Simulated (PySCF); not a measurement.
Isomers of CH3B3. All species are isolated molecules in the gas phase. One relaxed conformer stands for each flexible species; it need not be the lowest. Strings in code marks are SMILES.

The S1 excitation (TDA) from two functionals at the same geometries (PBE0-D3(BJ)/def2-TZVP), both in PySCF: PBE-D3(BJ)/def2-TZVP and ωB97X-D3(BJ)/def2-TZVP. Excitations are Tamm–Dancoff values on a coarser integration grid. The basis has no diffuse functions, so Rydberg states are missing or too high.

```csv
species,PBE-D3(BJ)/def2-TZVP (eV),ωB97X-D3(BJ)/def2-TZVP (eV)
`B=C=BB`,2.33,2.75
`B(=B)B=C`,0.45,0.27
`BB1B=C1`,3.05,3.39
`BC1=BB1`,3.46,4.22
```

Over these rows, drawn at random from the members with no instability flagged (it was tested for open shells, ions and some series alone), PBE minus ωB97X-D3(BJ): mean -0.33 eV, from -0.76 eV to +0.19 eV.
